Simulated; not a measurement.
Reactions of `FC[O][GaH][F]`.

Gas-phase electronic energies from the program, PBE0-D4/def2-TZVP geometries. CBS: MP2 limit from def2 TZ/QZ plus the TZ coupled-cluster correction, frozen cores. This one scheme is used for every species. Functionals use def2-TZVPP. B3LYP here is the variant with VWN-RPA as its local correlation; programs differ in this. No spin–orbit coupling; open shells (•) take unrestricted orbitals. For Ga, Ge, Se outer-core shells are correlated without core-valence functions, which leaves a few kJ/mol of doubt a bond. Scalar relativity is left out up to krypton. One conformer a species, not always the lowest. Close contacts that the SMILES don't draw, and that count in the energies: Ga···F 2.19 Å in `FC[O][GaH][F]`.

```
                                                           reaction  B3LYP-D4 (kJ/mol)
            `FC[O][GaH][F]` + `B[SeH]` → `B[Se]CF` + `[OH][GaH][F]`                  3
               `FC[O][GaH][F]` + `C[SeH]` → `C[Se][GaH][F]` + `OCF`                -47
                      `FC[O][GaH][F]` + CH₄ → `CC[O][GaH][F]` + H–F                  3
                           `FC[O][GaH][F]` → `[F][GaH]`• + `[O]CF`•                370
`FC[O][GaH][F]` + `B[NH][GeH3]` → `B[N]([GeH3])CF` + `[OH][GaH][F]`                  0
```

Task: Give the CCSD(T)/CBS values in the same order. (Estimate.)

Result: The calculation gave: 2, -43, -8, 428, -3 kJ/mol.

Largest T1 diagnostic: 0.021, for `[O]CF`•.

Wall-clock times of runs on species here (2 to 12 atoms): PBE0-D4/def2-TZVPP single point (14 runs), 0.15 to 4.1 s each; PBE0-D4/def2-TZVP vibrational analysis (13 runs), 1.2 s to 3.2 min each. They ran on 2 to 4 threads of various AMD EPYC, Arm Neoverse and Intel Xeon processors (where recorded). Some hosts were shared with other jobs. The program was a development build.
